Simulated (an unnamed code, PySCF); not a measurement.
Gas-phase reaction (SMILES): [F][Sn]([Cl])([Cl])[Cl] + F (HF) → [F][Sn]([F])([Cl])[Cl] + Cl (HCl); hydrogen fluoride cleaves one Sn-Cl bond, a model of a ligand-exchange step.

Geometries: B3LYP-D3(BJ)/def2-TZVP minima from the unnamed code. Valence correlation only, unless marked. No spin-orbit coupling. Frozen are the shells of the preceding noble gas and the d and f shells that filled before the atom's block. Past Kr the def2 sets carry scalar-relativistic core potentials. Basis-set limits of correlation are two-point, X^-3; Hartree-Fock from the larger set. Thermal terms are rigid-rotor harmonic-oscillator values from B3LYP-D3(BJ) frequencies (unnamed code or PySCF) at 298.15 K and 1 atm. 1 Eh = 627.5095 kcal/mol.

```
species                  E, CCSD(T)/CBS(def2-TZVPPD,def2-QZVPPD) (unnamed code) (Eh)  E, wB97M-V/def2-TZVPD (unnamed code) (Eh)  H - E (Eh)
-----------------------  -----------------------------------------------------  -----------------------------------  ----------
[F][Sn]([Cl])([Cl])[Cl]                                            -1692.74818                          -1694.87121     0.01384
F (HF)                                                              -100.39266                           -100.46200     0.01259
[F][Sn]([F])([Cl])[Cl]                                             -1332.74919                          -1334.52876     0.01431
Cl (HCl)                                                            -460.37886                           -460.79070     0.01000
```

Question: Work out ΔE and ΔH at 298.15 K at the first level, then ΔH at the second.

Answer: 
1. ΔE = [(-1332.74919) + (-460.37886)] - [(-1692.74818) + (-100.39266)] = 0.01279 Eh = 8.0 kcal/mol at CCSD(T)/CBS(def2-TZVPPD,def2-QZVPPD).
2. The terms H - E add up to -0.00212 Eh, so ΔH = (0.01279 + (-0.00212))×627.5095 = 6.7 kcal/mol.
3. At wB97M-V/def2-TZVPD the same steps give ΔE = 8.6 and ΔH = 7.3 kcal/mol, a shift of +0.6 from the first level.
4. These values are not checked against measurement here, since the tables used lack a sound gas-phase enthalpy of formation for at least one species.
